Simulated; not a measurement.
# Energy profile

The step: CH₈N₂Si ([CH3][SiH]([NH2])[NH2]) → CH₅NSi ([CH3][SiH][NH]) + NH₃ (still joined by a long Si–N bond); bonds formed: N2–H4; bonds broken: N3–H4; bonds weakened to dative contacts: Si1–N2 (atoms numbered as in the saddle structure below).

```csv
atom,x (Å),y (Å),z (Å)
Si1,-0.3359,0.4620,0.1992
N2,1.3656,0.4647,-0.5851
N3,-0.8550,0.8368,-1.3183
H4,0.6135,0.7259,-1.4617
H5,-0.2547,1.4755,1.3009
C6,-0.6062,-1.1961,1.0162
H7,1.8682,-0.4091,-0.6792
H8,2.0052,1.2088,-0.3355
H9,-1.7594,1.0461,-1.7007
H10,0.0603,-1.3435,1.8707
H11,-0.4681,-2.0151,0.3059
H12,-1.6336,-1.2558,1.3876
```

Electronic energies by CCSD(T) at an estimated basis limit (MP2 extrapolated from triple and quadruple zeta, plus CCSD(T) − MP2 in triple zeta), on PBE0-D4/def2-TZVP structures; CH$_{8}$N$_{2}$Si, closed shell; no counterpoise correction. Program: an electronic-structure code. Basis: def2-TZVPP and def2-QZVPP. Cores are frozen in the correlated methods. Extrapolation: Hartree–Fock as exp(−7.88 √X), correlation as X^−2.97.

(1) Give the profile in kJ/mol, counted from the start structure. (To be estimated.)

No T1 diagnostic of these runs exceeds 0.016.

Results:

(1) The calculation gives:
```csv
point,kJ/mol
start structure,0.0
saddle,221.0
end structure,197.0
"separated: CH$_{5}$NSi (linked as [CH3][SiH][NH]; Si1, N3, H5, C6, H9, H10, H11, H12; singlet) + NH$_{3}$ (N2, H4, H7, H8; singlet)",275.7
```

For scale, one of the runs: CCSD(T)/def2-TZVPP, 247 basis functions, launched by `dft run in.yaml --threads 4 --pin off --events-out ev --progress --plain --max-ram 9574MiB`. Time: 29 s of wall clock on 4 CPU threads of an Intel Xeon 6975P-C; the host was shared. Peak host memory: 5.6 GiB.
